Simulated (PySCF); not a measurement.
Species: C4H7N2Si (doublet state).
Atom-mapped SMILES: `[SiH2:1][CH2:2][c:3]1[cH:4][n:5][cH:6][nH:7]1` (hydrogens: H8, H9 on Si1; H10, H11 on C2; H12 on C4; H13 on C6; H14 on N7)

The calculation used PySCF 2.14.0, PBE0-D3(BJ)/def2-SVP geometry optimisation, gas phase.

(1) What internal coordinates does the optimisation give?

Answers

(1) 
```json
{"bond": "Si1–C2", "length (bohr)": "3.608", "order": "single"}
{"bond": "C2–C3", "length (bohr)": "2.807", "order": "single"}
{"bond": "C3–C4", "length (bohr)": "2.610", "order": "aromatic"}
{"bond": "C4–N5", "length (bohr)": "2.580", "order": "aromatic"}
{"bond": "N5–C6", "length (bohr)": "2.473", "order": "aromatic"}
{"bond": "C6–N7", "length (bohr)": "2.573", "order": "aromatic"}
{"bond": "C3–N7", "length (bohr)": "2.602", "order": "aromatic"}
{"bond": "Si1–H8, Si1–H9", "length (bohr)": "2.833", "order": "single"}
{"bond": "C2–H10, C2–H11", "length (bohr)": "2.081", "order": "single"}
{"bond": "C4–H12", "length (bohr)": "2.059", "order": "single"}
{"bond": "C6–H13", "length (bohr)": "2.060", "order": "single"}
{"bond": "N7–H14", "length (bohr)": "1.912", "order": "single"}
```

Bonds in one row agree within 0.02 bohr and their mean is given. Orders are formal, as drawn. A selection of angles:
```json
{"angle": "C2–Si1–H8", "degrees": "109.8"}
{"angle": "H8–Si1–H9", "degrees": "109.2"}
{"angle": "Si1–C2–C3", "degrees": "110.3"}
{"angle": "Si1–C2–H10", "degrees": "110.0"}
{"angle": "Si1–C2–H11", "degrees": "108.3"}
{"angle": "C3–C2–H10", "degrees": "112.1"}
{"angle": "C3–C2–H11", "degrees": "109.3"}
{"angle": "H10–C2–H11", "degrees": "106.8"}
{"angle": "C2–C3–C4", "degrees": "132.2"}
{"angle": "C2–C3–N7", "degrees": "123.5"}
{"angle": "C4–C3–N7", "degrees": "104.2"}
{"angle": "C3–C4–N5", "degrees": "111.0"}
{"angle": "C3–C4–H12", "degrees": "127.0"}
{"angle": "N5–C4–H12", "degrees": "122.1"}
{"angle": "C4–N5–C6", "degrees": "105.6"}
{"angle": "N5–C6–N7", "degrees": "111.5"}
{"angle": "N5–C6–H13", "degrees": "126.1"}
{"angle": "N7–C6–H13", "degrees": "122.3"}
{"angle": "C6–N7–H14", "degrees": "126.5"}
{"angle": "C3–N7–C6", "degrees": "107.7"}
{"angle": "C3–N7–H14", "degrees": "125.8"}
```

Torsions: Si1–C2–C3–C4 -103° (anticlinal). The mirror-image conformer, all signs reversed, is as good.

Si1 (silicon bonded to C and 2 H) is pyramidal (angles 109.9°, 109.8° and 109.2°, sum 328.9°, 0.53 Å off the plane of its three neighbours). The 5-membered ring C3–C4–N5–C6–N7 has internal angles of 104.2° to 111.5°; it is planar, 0.00 Å rms from its mean plane, widest ring torsion 0°. C4 (carbon bonded to C, N and H) is planar (angles 127.0°, 122.1° and 111.0°, sum 360.0°, 0.00 Å off the plane of its three neighbours). The 4 C–N bonds span 1.309 Å (N5–C6, aromatic) to 1.377 Å (C3–N7, aromatic), a spread of 0.068 Å. C3 (carbon bonded to 2 C and N) is planar (angles 132.2°, 123.5° and 104.2°, sum 360.0°, 0.02 Å off the plane of its three neighbours). The C–C distances run from 1.381 Å (C3–C4, aromatic) to 1.486 Å (C2–C3, drawn single), a spread of 0.105 Å. N7 (nitrogen bonded to 2 C and H) is planar (angles 126.5°, 125.8° and 107.7°, sum 360.0°, 0.00 Å off the plane of its three neighbours).

Point group: C1 (no symmetry element, even within 0.4 Å). No frequency check. ⟨S²⟩ = 0.752 (exact for a doublet: 0.75). Torsions: H–Si1–C2–C3 -61° and 59°, Si1–C2–C3–C4 -103°.

The PBE0-D3(BJ)/def2-SVP geometry optimisation behind this (14 atoms in its input) took 3.9 min on one thread (processor not recorded).
